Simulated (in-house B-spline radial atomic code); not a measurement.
What moves the levels of the dubnium ion Db⁺ ([Rn] 5f14 6d2 7s2)? Computed with an all-electron radial atomic-structure program (B-spline basis): Dirac-Hartree-Fock, average of configuration, Fermi nucleus of rms radius 5.95995 fm.

Baseline run (computed): total energy -39697.9299 hartree, 1s1/2 at -5955.161 hartree, 6d5/2 at -14.446 eV with <r> = 2.31 bohr.

Scaling the speed of light c (a factor of 100 is close to the non-relativistic limit):

```tsv
c/c0	ΔE (hartree)	6d5/2 level (eV)	6d5/2 <r> (bohr)
0.9	-1800.6	-13.3683	2.393
0.98	-283.15	-14.2575	2.324
1.02	255.83	-14.6235	2.298
1.5	2937.3	-16.8855	2.166
100	4574.7	-18.6645	2.087
```

Changing the nucleus:

```csv
nucleus,ΔE (eV)
Gaussian nucleus of rms radius 5.95995 fm,-21.6
uniform spherical nucleus of rms radius 5.95995 fm,4.1
Gaussian nucleus of rms radius 0.01 fm,-2000
Fermi nucleus of rms radius 5.8407 fm,-50.1
Fermi nucleus of rms radius 6.0791 fm,50.3
```

A larger nucleus binds the electrons less, roughly as the density at the nucleus times the change of the nuclear <r²>. At equal rms radius the shape enters only through higher moments. A radius of 0.01 fm is nearly a point.

(1) The nuclear charge is raised by 0.1. What does the Hellmann-Feynman theorem predict for the energy, and what is found?

Answers

(1) dE/dZ ≈ -Σ<1/r>, which is -1015.62 at the start and -1017.6 at the end; their mean times 0.1 is -101.66 hartree, and the two runs differ by -101.61 hartree. The gap comes from the finite nucleus, inside which the potential is weaker than 1/r.

Timing: 12 timed runs behind this took 1.1 to 3.6 s of wall time each (median 1.9 s), on one thread (processor not recorded).
